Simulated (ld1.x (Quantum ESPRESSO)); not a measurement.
Results of a calculation; reference values are marked as such.
## Hardness and transferability of assorted potentials

Generated with ld1.x 7.5 (TM, RRKJ, ultrasoft, PAW), atompaw 4.2 or ONCVPSP 4.0.1. The cutoff is in Ry: for ld1.x and atompaw files where the sum of valence levels is converged to 10 mRy in a Bessel basis, for ONCV files where the hardest occupied wave has 1 mHa per electron of residual kinetic energy. The error is the largest all-electron minus pseudo excitation energy over each file’s own four to seven test configurations (ionisations up to +4, promotions, holes and added fractions of an electron), all of which were solved. The labels leave out finer settings (local radius, basis sizes, second energies), which also bear on the numbers. Spin-polarised tests are not counted. The rows are a selection from randomly drawn settings: files with unsolved tests, undetermined cutoffs or missed reference levels are left out.

A true bound ghost makes a file unfit for plane-wave use even where its test errors are small: the radial tests pick states by their node count and pass the ghost by.

| element | potential | cutoff (Ry) | largest error (meV) | bound ghosts |
| --- | --- | --- | --- | --- |
| Ti | RRKJ, Wu–Cohen, scalar-relativistic, rc 1.60/1.25/1.60 (spd), local s, core correction no, reference 3s2 3p6 3d1 4s0 4p0 | 80 | +1856 | none |
| V | TM, LDA (PZ), scalar-relativistic, rc 2.60/2.35/1.70 (spd), local d, core correction no, reference 3d3 4s1 4p0 | 70 | -167 | s, p |
| Ga | ultrasoft, LDA (PZ), scalar-relativistic, rc 2.00/2.30/1.85 (spd), local smoothed, core correction yes, reference 4s1 4p2 | 6 | -98 | none |
| Mo | TM, PW91, scalar-relativistic, rc 2.15/3.95/1.70 (spd), local p, core correction no, reference 4d5 5s0 5p1 | 40 | -77 | none |
| Tl | TM, LDA (PZ), fully relativistic, rc 1.65/3.05/1.30 (spd), local s, core correction yes, reference 5d10 6s2 6p1 | 80 | -38 | none |

(1) Fill in the row for Ir: PAW, PBE, scalar-relativistic, rc 1.60/1.55/2.30 (spd), local smoothed, core correction yes, reference 5s2 5p6 5d7 6s0 6p0.

(2) Fill in the row for Cf: PAW, LDA (PZ), scalar-relativistic, rc 1.90/2.55/3.55/1.65 (spdf), local smoothed, core correction yes, reference 5f9 6s2 6p6 6d1 7s2 7p0.

(3) Fill in the row for Mg: TM, PBE, scalar-relativistic, rc 1.70/3.10 (sp), local s, core correction yes, reference 3s2 3p0.

Answers

(1) cutoff 35 Ry, largest error +27 meV, bound ghosts: none.

(2) cutoff 70 Ry, largest error -138 meV, bound ghosts: none.

(3) cutoff 18 Ry, largest error +106 meV, bound ghosts: none.

Timing: 8 timed runs behind this took 0.68 to 3.4 s of wall time each (median 1.7 s), on one thread (processor not recorded).
